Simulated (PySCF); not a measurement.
PySCF was given this input:
```python
from pyscf import gto, scf, solvent

mol = gto.Mole()
mol.atom = '''
    Ge    0.50513499    0.58567599    1.05588004
    Cl    1.33515396    2.03340918   -0.30675896
    I    -0.73324409   -1.00584128   -0.53911810
'''
mol.basis = 'def2-svp'
mol.ecp = {'I': 'def2-svp'}
mol.verbose = 4
mol.build()

mf = scf.RHF(mol)
mf = mf.PCM()
mf.with_solvent.method = 'IEF-PCM'
mf.with_solvent.eps = 2.3741
mf.kernel()
mf.analyze()
```

Estimate the HOMO energy that PySCF with HF/def2-SVP, IEF-PCM(toluene) returns for this input.

-9.57 eV

Estimate the HOMO-LUMO gap that HF/def2-SVP, IEF-PCM(toluene) returns for this input.

9.54 eV

Give the number of basis functions at the level HF/def2-SVP, IEF-PCM(toluene).

76

Estimate the nuclear repulsion energy that HF/def2-SVP, IEF-PCM(toluene) returns for this input.

359.3256 Eh

Estimate the total energy that HF/def2-SVP, IEF-PCM(toluene) returns for this input.

-2831.194631 Ha
